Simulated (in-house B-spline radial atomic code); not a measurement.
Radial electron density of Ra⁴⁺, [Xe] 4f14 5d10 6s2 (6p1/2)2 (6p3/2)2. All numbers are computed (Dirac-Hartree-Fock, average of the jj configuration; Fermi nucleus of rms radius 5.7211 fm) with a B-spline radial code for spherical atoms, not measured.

Columns: r (bohr), 4πr²n(r) (electrons per bohr), bar.

```
0.000353     3.99 #
 0.00044    5.565 #
0.000548    7.702 ##
0.000683     10.6 ###
 0.00085    14.45 ####
 0.00106    19.59 #####
 0.00132    26.25 #######
 0.00165    34.92 #########
 0.00205    45.44 ############
 0.00255    58.19 ###############
 0.00318    73.09 ###################
 0.00397    89.43 #######################
 0.00494    105.6 ############################
 0.00616    119.9 ###############################
 0.00767    129.8 ##################################
 0.00956    133.4 ###################################
  0.0119    130.2 ##################################
  0.0148    122.9 ################################
  0.0185    117.4 ###############################
   0.023    121.1 ################################
  0.0287    136.9 ####################################
  0.0358    157.9 #########################################
  0.0446    168.5 ############################################
  0.0555    158.9 #########################################
  0.0692    139.7 ####################################
  0.0862    136.6 ####################################
   0.107      154 ########################################
   0.134    159.7 ##########################################
   0.167    129.5 ##################################
   0.208    98.32 ##########################
   0.259    103.2 ###########################
   0.323    113.6 ##############################
   0.402    89.74 #######################
   0.501    53.15 ##############
   0.624     36.5 ##########
   0.778    31.48 ########
   0.969    22.82 ######
    1.21    13.38 ###
     1.5    8.173 ##
    1.87    5.048 #
    2.34    2.399 #
    2.91   0.7467 
    3.63   0.1287 
    4.52  0.01117 
    5.63 0.0004086 
    7.01 5.162e-06
```

On this grid the curve has 4 maxima, near 0.00956, 0.0446, 0.134, 0.323 bohr.

The 6s1/2 radial function P(r) = rR(r), positive near the nucleus, with its small component Q(r) (sign convention: Q ≈ (P' + κP/r)/2c):

| r (bohr) | P | Q |
| --- | --- | --- |
| 0.000227 | 0.01822 | -0.00585 |
| 0.000353 | 0.02548 | -0.00878 |
| 0.000548 | 0.03516 | -0.01259 |
| 0.00085 | 0.0478 | -0.01758 |
| 0.00132 | 0.06373 | -0.02404 |
| 0.00205 | 0.08237 | -0.0321 |
| 0.00318 | 0.1011 | -0.04143 |
| 0.00494 | 0.1137 | -0.05085 |
| 0.00767 | 0.1076 | -0.05739 |
| 0.0119 | 0.06527 | -0.05596 |
| 0.0185 | -0.02554 | -0.04032 |
| 0.0287 | -0.1369 | -0.00909 |
| 0.0446 | -0.1642 | 0.02447 |
| 0.0692 | 0.01144 | 0.03063 |
| 0.107 | 0.2378 | -0.0008964 |
| 0.167 | 0.04624 | -0.0232 |
| 0.259 | -0.3434 | 0.001749 |
| 0.402 | 0.06233 | 0.01511 |
| 0.624 | 0.5109 | -0.005331 |
| 0.969 | -0.2896 | -0.008287 |
| 1.5 | -0.9438 | 0.002105 |
| 2.34 | -0.5147 | 0.003013 |
| 3.63 | -0.07825 | 0.0005508 |
| 5.63 | -0.00213 | 1.62e-05 |

Cost: the calculation behind this took 1.1 s of wall time on one thread (processor not recorded).
